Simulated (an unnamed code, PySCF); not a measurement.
Al(Cl)2(OH)(NH3) (AlCl2H4NO), SMILES N.[Al]([Cl])([Cl])[OH] (of its parts, which are bonded in the computed structure), neutral, multiplicity 1. Atoms are numbered in the order given.

```xyz
9

Al    -0.2222    -0.2169     0.0000
Cl     0.0271     0.9082    -1.7959
Cl     0.0271     0.9082     1.7959
O     -1.3360    -1.5236     0.0000
H     -2.2918    -1.4330     0.0000
N      1.4109    -1.3760     0.0000
H      1.0876    -2.3480     0.0000
H      1.9910    -1.2280     0.8294
H      1.9910    -1.2280    -0.8294
```

Geometry: r2SCAN-D4/def2-SVP. The structure was generated by enumeration; whether it is a known compound was not checked. Other conformers were not sampled.

Vertical ionisation energy (IE) and electron affinity (EA) in eV. Rows of orbital energies are one-electron estimates. Where ΔSCF, EOM or ADC give a negative EA the extra electron is unbound and the value depends on the basis.

```tsv
level	IE	EA
−ε(HOMO), −ε(LUMO), B3LYP/def2-TZVP (PySCF)	7.90	0.65
−ε(HOMO), −ε(LUMO), PBE/def2-TZVP (PySCF)	6.68	1.12
ΔSCF, PBE0/def2-SVPD (unnamed code), final states of multiplicity 2 and 2	10.35	-0.42
ΔSCF, PBE/def2-SVPD (unnamed code), final states of multiplicity 2 and 2	___	___
```

Question: Some entries are withheld; supply them. (The exact figures need the calculation; the answer reports its results.)

Answer: 
- ΔSCF, PBE/def2-SVPD (unnamed code), final states of multiplicity 2 and 2, IE: 9.77
- ΔSCF, PBE/def2-SVPD (unnamed code), final states of multiplicity 2 and 2, EA: -0.23

Question: What vertical singlet–triplet gap does ΔSCF give with PBE0/def2-SVPD (unnamed code) and with PBE/def2-SVPD (unnamed code)? (The exact figures need the calculation; the answer reports its results.)

Answer: 6.70 and 5.91 eV (triplet above singlet where positive).
